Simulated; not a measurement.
Results of a calculation; reference values are marked as such.
All-electron atom: At+ in [Hg] 6p4. Code: a radial shooting solver on a logarithmic mesh with Libxc functionals. Model: scalar-relativistic Kohn-Sham, exchange-only B88, spin-unpolarised, spherical densities, finite nucleus; Fermi nuclear charge, rms radius 5.5391 fm.

Normalised radial functions P(r) = r R(r), r in bohr:

| r | 5p | 5d | 7s |
|---|---|---|---|
| 0.001338 | 0.0057 | 0.0000 | 0.0179 |
| 0.001843 | 0.0096 | 0.0001 | 0.0219 |
| 0.002559 | 0.0162 | 0.0002 | 0.0262 |
| 0.003552 | 0.0273 | 0.0004 | 0.0303 |
| 0.004891 | 0.0451 | 0.0010 | 0.0332 |
| 0.00679 | 0.0738 | 0.0024 | 0.0335 |
| 0.009426 | 0.1176 | 0.0056 | 0.0291 |
| 0.01298 | 0.1775 | 0.0126 | 0.0180 |
| 0.01802 | 0.2531 | 0.0280 | -0.0015 |
| 0.02502 | 0.3240 | 0.0594 | -0.0268 |
| 0.03445 | 0.3459 | 0.1156 | -0.0476 |
| 0.04782 | 0.2528 | 0.2067 | -0.0479 |
| 0.06639 | -0.0029 | 0.3186 | -0.0124 |
| 0.09142 | -0.3335 | 0.3884 | 0.0449 |
| 0.1269 | -0.4820 | 0.3051 | 0.0723 |
| 0.1762 | -0.1456 | -0.0154 | 0.0128 |
| 0.2426 | 0.4808 | -0.4229 | -0.0844 |
| 0.3368 | 0.6674 | -0.5468 | -0.0786 |
| 0.4675 | -0.0604 | -0.1005 | 0.0677 |
| 0.6439 | -0.9995 | 0.6227 | 0.1519 |
| 0.8938 | -1.2317 | 1.0631 | 0.0122 |
| 1.241 | -0.7427 | 0.9301 | -0.2080 |
| 1.709 | -0.2510 | 0.5218 | -0.2253 |
| 2.372 | -0.0425 | 0.1850 | 0.0296 |
| 3.293 | -0.0031 | 0.0386 | 0.3616 |
| 4.535 | -0.0001 | 0.0043 | 0.5082 |
| 6.295 | 0.0000 | 0.0002 | 0.3983 |
| 8.738 | 0.0000 | 0.0000 | 0.1806 |
| 12.03 | 0.0000 | 0.0000 | 0.0449 |
| 16.71 | 0.0000 | 0.0000 | 0.0047 |

5p: eigenvalue -124.53 eV, 3 radial nodes at r = 0.0662, 0.190, 0.459 bohr, <r> = 0.895 bohr, 90 % of the charge inside 1.28 bohr. 5d: eigenvalue -47.316 eV, 2 radial nodes at r = 0.174, 0.490 bohr, <r> = 1.12 bohr, 90 % of the charge inside 1.67 bohr. 7s (empty): eigenvalue -5.079 eV, 6 radial nodes at r = 0.0176, 0.0714, 0.184, 0.409, 0.909, 2.30 bohr, <r> = 5.23 bohr, 90 % of the charge inside 7.57 bohr.

Cost: the run behind this took 0.19 s (wall time) on one thread (processor not recorded).
